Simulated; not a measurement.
`C[B@H-]1[NH2+][B@@H-](C)[NH2+]1`, relaxed with RKS PBE-D4/def2-SVP from a rough embedded geometry. The force threshold is 0.03 eV/Å; the program also tests the step.

The species carries charge 0 and has multiplicity 1.

Start:

```xyz
18

C    -0.690    1.665   -1.134
B    -0.798    0.823    0.234
N    -1.078   -0.686   -0.025
B     0.189   -0.872    0.811
C     1.333   -1.623   -0.166
N     0.555    0.615    0.979
H     0.120    1.168   -1.766
H    -1.610    1.669   -1.637
H    -0.290    2.723   -0.901
H    -1.613    1.353    0.953
H    -1.064   -0.935   -1.015
H    -1.929   -0.986    0.563
H     0.117   -1.473    1.769
H     1.046   -2.632   -0.392
H     2.298   -1.630    0.371
H     1.504   -1.045   -1.093
H     0.511    0.891    2.004
H     1.400    0.976    0.445
```

```json
{"step": "1", "energy (eV)": "-6590.8668", "largest force (eV/Å)": "4.556", "largest move (Å)": "0.000"}
{"step": "2", "energy (eV)": "-6591.6770", "largest force (eV/Å)": "1.774", "largest move (Å)": "0.116"}
{"step": "3", "energy (eV)": "-6591.8337", "largest force (eV/Å)": "0.166", "largest move (Å)": "0.088"}
{"step": "4", "energy (eV)": "-6591.8421", "largest force (eV/Å)": "0.081", "largest move (Å)": "0.029"}
{"step": "5", "energy (eV)": "-6591.8438", "largest force (eV/Å)": "0.042", "largest move (Å)": "0.031"}
{"step": "6", "energy (eV)": "-6591.8441", "largest force (eV/Å)": "0.009", "largest move (Å)": "0.017"}
{"step": "7", "energy (eV)": "-6591.8443", "largest force (eV/Å)": "0.013", "largest move (Å)": "0.032"}
```

End:

```xyz
18

C    -0.689    1.736   -1.131
B    -0.850    0.909    0.235
N    -1.100   -0.669   -0.003
B     0.284   -0.954    0.782
C     1.389   -1.680   -0.127
N     0.557    0.626    0.977
H     0.067    1.295   -1.822
H    -1.647    1.790   -1.691
H    -0.379    2.786   -0.940
H    -1.671    1.351    1.039
H    -1.098   -0.959   -0.989
H    -1.941   -1.052    0.439
H     0.050   -1.479    1.872
H     1.101   -2.728   -0.361
H     2.371   -1.735    0.390
H     1.561   -1.165   -1.099
H     0.611    0.945    1.949
H     1.383    0.982    0.479
```

It took 14 s on 4 threads of an Intel Xeon Platinum 8375C on a shared host, with 0.21 GiB of host memory at the peak.
